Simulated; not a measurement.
Reactions of BH₄NO, SMILES `NBO`.

Gas-phase electronic energies from the program, PBE0-D4/def2-TZVP geometries. CCSD(T)/CBS is the MP2 limit (def2-TZVPP, def2-QZVPP) plus CCSD(T) − MP2 in def2-TZVPP, frozen cores. Small cases extrapolate CCSD(T) itself. DFT in def2-TZVPP. B3LYP here is the variant with VWN-RPA as its local correlation; programs differ in this. No spin–orbit coupling; open shells (•) take unrestricted orbitals. Spin–orbit coupling would lower the free atoms: a little for Cl. Each species was taken in one conformer, which may not be the lowest.

```
                                         reaction  B3LYP-D4 (eV)  CCSD/CBS(def2) (eV)  PBE0-D4 (eV)  B2PLYP (eV)
                    `NBO` + `NCS` → `OBNCS` + NH₃          -0.09                -0.04         -0.08        -0.04
                          `NBO` + H₂ → `BO` + NH₃           1.04                 0.98          1.04         1.00
          `NBO` + `NB(Cl)CO` → `NB(N)O` + `OCBCl`           0.65                 0.60          0.63         0.65
  `NBO` + `[AlH2][SiH3]` → `OB[SiH2][AlH2]` + NH₃           1.39                 1.38          1.32         1.42
        `NBO` + `F[C](F)F`• → `N[B]O`• + `FC(F)F`           0.01                -0.07         -0.04        -0.01
                `NBO` + `N=CO` → `NB/N=C/O` + H₂O           0.49                 0.50          0.47         0.51
`NBO` + `O[SiH2][SiH3]` → `OBO[SiH2][SiH3]` + NH₃          -0.27                -0.28         -0.23        -0.25
                     `NBO` + Cl• → `N[B]O`• + HCl           0.24                 0.27          0.11         0.26
                      `NBO` + `PS` → `NBPS` + H₂O           1.19                 1.15          1.10         1.23
            `NBO` + `N[SiH3]` → `OBN[SiH3]` + NH₃          -0.03                -0.05         -0.02        -0.01
```

Problem. Give the CCSD(T)/CBS values in the same order. (Estimate.)

Solution. The calculation gave: -0.08, 1.01, 0.62, 1.35, -0.08, 0.47, -0.28, 0.22, 1.11, -0.06 eV.

Largest T1 diagnostic: 0.015, for `OB[SiH2][AlH2]`.

Extrapolated directly: `NBO` + H₂ → `BO` + NH₃.

Wall-clock times of runs on species here (2 to 12 atoms): PBE0-D4/def2-TZVPP single point (24 runs), 0.05 to 3.9 s each on 2 to 4 threads; PBE0-D4/def2-TZVP relaxation (24 runs), 0.15 to 45 s each on 2 to 4 threads, plus one NVIDIA H100 GPU for one of the runs; MP2/def2-QZVPP single point (12 runs), 6.5 to 28 s each on 2 to 4 threads; PBE0-D4/def2-TZVP vibrational analysis (22 runs), 0.15 s to 2.8 min each on 2 to 4 threads. They ran on various AMD EPYC, Arm Neoverse and Intel Xeon processors (where recorded). Some hosts and some GPUs were shared, and the program was a development build.
